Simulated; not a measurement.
`O[SiH](O)[CH2][GeH3]` → `[CH3][Ge]([OH])([OH])[SiH3]`  (isomerisation)

Gas-phase electronic energies from the program, PBE0-D4/def2-TZVP geometries. CCSD(T)/CBS adds triple-zeta CCSD(T) − MP2 to the extrapolated MP2 energy (def2 sets, frozen cores). Functionals use def2-TZVPP. For Ge outer-core shells are correlated without core-valence functions, which leaves a few kJ/mol of doubt a bond. Scalar relativity is left out up to krypton. One conformer a species, not always the lowest.

**Question.** Is it downhill or uphill in electronic energy at CCSD(T)/CBS, and by how much? (An estimate is asked.)

**Answer.** Computed: Uphill: ΔE = +29.3 kcal/mol.

**Question.** What do these levels give: r2SCAN-D4, PBE0, HF/def2-TZVPP, CCSD/def2-TZVPP, MP2/def2-QZVPP, HF/CBS(def2)? (Best estimate.)

**Answer.** The program gave: r2SCAN-D4 28.3, PBE0 27.0, HF/def2-TZVPP 30.8, CCSD/def2-TZVPP 28.8, MP2/def2-QZVPP 30.2, HF/CBS(def2) 31.3 kcal/mol.

Largest T1 diagnostic among the species: 0.012.

In def2-TZVPP, CCSD(T) changes the Hartree–Fock value by −2.7 kcal/mol (the triples alone add −0.7 kcal/mol) and MP2 changes it by −1.4 kcal/mol. From PBE to PBE0 (25 % exact exchange), in def2-TZVPP and without D4, ΔE moves by +2.8 kcal/mol.

Wall-clock times of runs on species here (13 atoms): r2SCAN-D4/def2-TZVPP single point (2 runs), 2.3 to 2.4 s each; PBE0-D4/def2-TZVP relaxation (2 runs), 38 to 54 s each. They ran on one NVIDIA H100 GPU, with 2 threads of AMD EPYC 7R13. The hosts and some GPUs were shared, and the program was a development build.
